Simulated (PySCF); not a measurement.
Magnetic shielding above rings: a mixed set.

NICS is the negative of the GIAO shielding at a point without a nucleus: at the ring centre (0) and 1 Å above and below it (1); zz is the component along the ring normal. Level: GIAO PBE0/pcSseg-1 (PySCF, non-relativistic, gas phase) on the GFN2-xTB geometries, one conformer each. Atom numbers follow the mapped SMILES.

Task: Order these rings by mean NICS(1)zz, lowest (most negative) first (ppm).
A. ring N2–C3–S4–C5–C6 in `[CH3:1][n+:2]1[cH:3][s:4][cH:5][c:6]1[O:7][CH:8]([F:9])[F:10]` (charge +1)
B. ring C2–C3–C4 in `[CH3:1][C@@H:2]1[CH2:3][C@@:4]1([F:5])[C:6](=[O:7])[F:8]`
C. ring C5–C6–C8 in `[CH3:1][O:2]/[C:3]([F:4])=[C:5]1[C:6]([Cl:7])=[C:8]\1[C:9]([F:10])([F:11])[F:12]`
D. ring C2–C3–C4–C6–O7–C8 in `[F:1][C:2]1=[CH:3][C@H:4]([F:5])[CH2:6][O:7][CH2:8]1`
E. ring C3–C4–C5–C7 in `[PH2:1][SiH2:2][C@H:3]1[CH:4]=[C:5]([Cl:6])[CH2:7]1`
F. ring C3–S4–C5–C6–C7 in `[cH:1]1[cH:2][c:3]2[s:4][cH:5][cH:6][c:7]2[nH:8]1`

Result: A (-25.0), F (-22.9), B (-20.7), C (-4.4), E (-1.6), D (1.0).

| SMILES | ring | NICS(0) | NICS(1) | NICS(1)zz | HOMA | rms pucker (Å) | ring atoms with four or more neighbours |
| --- | --- | --- | --- | --- | --- | --- | --- |
| C[n+]1cscc1OC(F)F | 5-membered ring with N and S; formal bonds all aromatic | -14.2 | -10.8 | -25.0 | 0.91 | 0.00 | 0 |
| c1cc2sccc2[nH]1 | 5-membered ring with S; formal bonds all aromatic | -12.0 | -10.1 | -22.9 | 0.80 | 0.00 | 0 |
| C[C@@H]1C[C@@]1(F)C(=O)F | 3-membered carbocycle; formal bonds all single | -39.1 | -7.9 | -20.7 | – | 0.00 | 3 |
| CO/C(F)=C1C(Cl)=C\1C(F)(F)F | 3-membered carbocycle; formal bonds 1 double, 2 single | -25.6 | -5.0 | -4.4 | -0.49 | 0.00 | 0 |
| P[SiH2][C@H]1C=C(Cl)C1 | 4-membered carbocycle; formal bonds 1 double, 3 single | -4.3 | -2.8 | -1.6 | – | 0.01 | 2 |
| FC1=C[C@H](F)COC1 | 6-membered ring with O; formal bonds 1 double, 5 single | -3.1 | -2.4 | 1.0 | – | 0.20 | 3 |

NICS(0) gives another order. The isotropic NICS(1) gives the same order. HOMA uses Krygowski's 1993 parameters; it is left out where a ring has a four-coordinate atom, a triple bond, no multiple bond or a kind of bond without parameters. NICS(1) and NICS(1)zz are means over the two faces.

Time and hardware: 6 timed runs behind this (PBE0/pcSseg-1 NMR shielding; inputs of 13 to 16 atoms) needed 18 to 48 s of wall time each (median 36 s), on one thread of Arm Neoverse V1 or Arm Neoverse V2 (where recorded). Some hosts were shared with other jobs, which can slow a run.
